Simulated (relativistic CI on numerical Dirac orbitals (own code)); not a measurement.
## Sensitivity of the levels of Og74+ to α and to the nuclear radius

Calculated at this level of theory: Dirac-Coulomb-Breit CI, separate exchange-only KLI orbitals for each configuration, derivatives by finite differences, unscaled Slater integrals, QED left out (own radial code, finite nucleus).

Configurations in the expansion (outside the closed core [Ar] 3d10): 4s2.4p6.4d8, 4s2.4p6.4d7.4f, 4s2.4p5.4d9, 4s2.4p4.4d10, 4s2.4p5.4d8.4f, 4s.4p6.4d9, 4s.4p6.4d8.4f, 4p6.4d10. Levels of other configurations are missing.

With x = (α/α₀)² − 1 an excitation energy changes as ω = ω₀ + qx; K = 2q/ω₀ is the relative enhancement. Terms are leading LS components, so labels can repeat. The field-shift factor is F = δν/δ⟨r²⟩ for the transition from the lowest level.

Lowest level 4s2.4p6.4d8 3F_4.

```
               Level  ω₀ (cm⁻¹)   q (cm⁻¹)         K  F (GHz/fm²)
    4s2.4p6.4d8 1D_2      55206       3349     0.121        -3.36
    4s2.4p6.4d8 1S_0     191102      10620     0.111         11.9
    4s2.4p6.4d8 3F_3    1580329  1.684e+06      2.13          761
    4s2.4p6.4d8 3P_2    1641123  1.686e+06      2.06          763
    4s2.4p6.4d8 3P_1    1670009   1.69e+06      2.02          771
    4s2.4p6.4d8 1G_4    1670040   1.68e+06      2.01          771
    4s2.4p6.4d8 3F_2    3208326  3.372e+06       2.1         1520
4s2.4p6.4d7.4f 3G°_4    3255532      15830   0.00972          986
4s2.4p6.4d7.4f 3H°_5    3284985      19750     0.012          992
4s2.4p6.4d7.4f 3F°_3    3298583      23680    0.0144          993
4s2.4p6.4d7.4f 3P°_2    3299827      19390    0.0118          989
4s2.4p6.4d7.4f 3H°_6    3312820       8287     0.005          989
4s2.4p6.4d7.4f 3I°_7    3315110       1081  0.000652          992
4s2.4p6.4d7.4f 3F°_2    3316382      22300    0.0135          986
4s2.4p6.4d7.4f 3D°_1    3343523      24610    0.0147          974
4s2.4p6.4d7.4f 3G°_4    3357938      17900    0.0107          984
    4s2.4p6.4d8 3P_0    3359819  3.376e+06      2.01         1550
4s2.4p6.4d7.4f 3G°_3    3381631      21000    0.0124          996
4s2.4p6.4d7.4f 3P°_0    3414207      24900    0.0146          999
4s2.4p6.4d7.4f 3F°_3    3459289      24960    0.0144         1000
4s2.4p6.4d7.4f 3H°_5    3463472      16130   0.00932         1000
4s2.4p6.4d7.4f 3D°_1    3484900      31670    0.0182          996
4s2.4p6.4d7.4f 3G°_4    3495846      23810    0.0136         1000
```

At this charge energies of transitions that change n are usually good to better than 1 %, and those within a shell (Δn = 0) to a few per cent.
